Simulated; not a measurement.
Coulomb parameter of the 6d shell of neutral hassium in the model configuration [Rn] 5f14 6d5 7s2 7p1, as a second difference U = [E(n + 0.25) + E(n - 0.25) - 2 E(n)] / (0.25)^2 with all orbitals relaxed. "Bare": the charge of the atom changes with n. "Screened": the 7p shell takes up the change at fixed total charge, which measures U(6d,6d) + U(7p,7p) - 2 U(6d,7p). Calculated with a radial shooting solver on a logarithmic mesh with Libxc functionals: scalar-relativistic Kohn-Sham, PBEsol, spin-unpolarised, spherical densities, finite nucleus; Fermi nuclear charge, rms radius 5.97 fm (estimated from 0.836 A^(1/3) + 0.57 fm).

| case | configuration | E - E(n) (eV) |
|---|---|---|
| start | [Rn] 5f14 6d5 7s2 7p1 | 0.000 |
| bare +0.25 | [Rn] 5f14 6d5.25 7s2 7p1 | -1.755 |
| bare -0.25 | [Rn] 5f14 6d4.75 7s2 7p1 | 2.262 |
| screened +0.25 | [Rn] 5f14 6d5.25 7s2 7p0.75 | -1.405 |
| screened -0.25 | [Rn] 5f14 6d4.75 7s2 7p1.25 | 1.511 |

U(bare) = 8.120 eV, U(screened by 7p) = 1.693 eV, against the Slater integral F0(6d,6d) = 12.429 eV with frozen orbitals. The step up makes a negative ion, whose loosely bound charge lowers the bare value.

Time and hardware: 5 timed runs behind this needed 0.15 to 0.16 s of wall time each (median 0.15 s), on one thread (processor not recorded).
